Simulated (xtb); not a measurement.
Species: C10H8N2, SMILES `c1cncc(-c2cccnc2)c1` (charge 0, multiplicity 1).

Question: Give a relaxed geometry from GFN2-xTB (xtb).

Answer: Several could match; the one computed here: the end point of this relaxation, one of several conformers (outside a Z-matrix the atoms follow the SMILES, hydrogens last).
Z-matrix (Å, degrees):
```
C
C 1 1.3943
H 2 1.0808 1 120.09
C 2 1.3835 3 120.70 1 -178.77
H 4 1.0790 2 120.90 3 -1.00
C 4 1.3873 5 120.66 2 -179.56
N 6 1.3220 4 123.05 5 -179.87
C 7 1.3181 6 118.39 4 -0.32
H 6 1.0819 7 115.61 8 179.66
H 8 1.0827 7 115.51 6 178.68
C 1 1.4649 2 121.72 3 1.56
C 11 1.3943 1 121.72 2 -140.33
H 12 1.0808 11 120.09 1 1.56
C 12 1.3835 13 120.70 11 -178.77
H 14 1.0790 12 120.90 13 -1.00
C 14 1.3873 15 120.66 12 -179.56
N 16 1.3220 14 123.05 15 -179.87
C 17 1.3181 16 118.39 14 -0.32
H 16 1.0819 17 115.61 18 179.66
H 18 1.0827 17 115.51 16 178.68
```
